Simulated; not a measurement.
Someone proposes this structure and relaxes it. Ga2(mu-F)2H4 (intended: bonds 4 F–Ga, 4 Ga–H), positions of Ga2 and F3 exchanged.

```xyz
8

Ga     1.5694    -0.0144    -0.0043
Ga    -0.0065     1.2448     0.0086
F     -1.5661     0.0133     0.0044
H      2.1820    -0.0021     1.3966
H      2.1425    -0.0092    -1.4226
F      0.0049    -1.2380     0.0171
H     -2.1743     0.0063     1.4088
H     -2.1520    -0.0007    -1.4086
```
Charge 0, spin multiplicity 1.

**Question.** Does this structure survive relaxation with PBE0/def2-TZVP, restricted, and what comes out?

**Answer.** After 39 energy evaluations the energy has fallen by 918.3 kJ/mol and it rearranges. Against the start: Newly counted as bonds: Ga2–H7 (2.86 → 1.57 Å), F6–H8 (2.87 → 1.02 Å). The end point (Cs): minimum.

Final geometry:
```xyz
8

Ga     1.3196     0.1387    -0.0957
Ga    -0.8693     0.8464     0.8643
F     -1.8299    -0.4774    -0.1113
H      2.2028    -0.7976     0.7938
H      1.8630     0.9855    -1.2938
F      0.1103    -1.2651    -1.0982
H     -1.9756     1.6005     1.6880
H     -0.8210    -1.0310    -0.7472
```

Another start of this set ends 134.4 kJ/mol lower at this level (the intended structure, bonds 4 F–Ga, 4 Ga–H; D2h). Bonds are judged by distance (1.2 times the sum of covalent radii, 1.32 for bridging hydrogen, 1.5 where pieces are held stiffly; atoms across a flat four-ring of two O, N, S or halogen bridges, and doubly bridged s-block atoms, are not joined).
